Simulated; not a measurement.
Results of a calculation; reference values are marked as such.
Valence configurations of Ac II (all share [Rn]). Level of theory: non-relativistic Kohn-Sham, BLYP, spin-unpolarised, spherical densities, point nucleus; relativity is left out, which matters for an element this heavy (a radial shooting solver on a logarithmic mesh with Libxc functionals). Energies are relative to 7s2; eigenvalues in eV.

5f0.5 7s1.5: E (eV) -1.642; e(5f) -9.974; e(7s) -7.720
6d1 7s1: E (eV) -1.242; e(6d) -8.492; e(7s) -7.536
5f1 7s0.5 7p0.5: E (eV) -1.158; e(5f) -7.905; e(7p) -5.083; e(7s) -7.358
6d0.5 7s1.5: E (eV) -0.693; e(6d) -9.166; e(7s) -7.926
5f0.5 7s1 7p0.5: E (eV) -0.423; e(5f) -10.383; e(7p) -5.497; e(7s) -7.950
7s2: E (eV) 0.000; e(7s) -8.313
5f0.5 7s0.5 7p1: E (eV) 0.811; e(5f) -10.784; e(7p) -5.688; e(7s) -8.171
6d1 7p1: E (eV) 1.190; e(6d) -9.154; e(7p) -5.539
7s1 7p1: E (eV) 2.633; e(7p) -6.081; e(7s) -8.744
7s0.5 7p1.5: E (eV) 3.972; e(7p) -6.257; e(7s) -8.949

NIST lists [Rn] 7s2 as the ground configuration; this level of theory puts 5f0.5 7s1.5 lower, by 1.642 eV. The energies are those of spherical spin-averaged densities, not of single terms. Relativity is left out, which favours d and f over s occupation in heavy atoms.

Timing: 10 timed runs behind this took 0.14 to 0.16 s of wall time each (median 0.15 s), on one thread (processor not recorded).
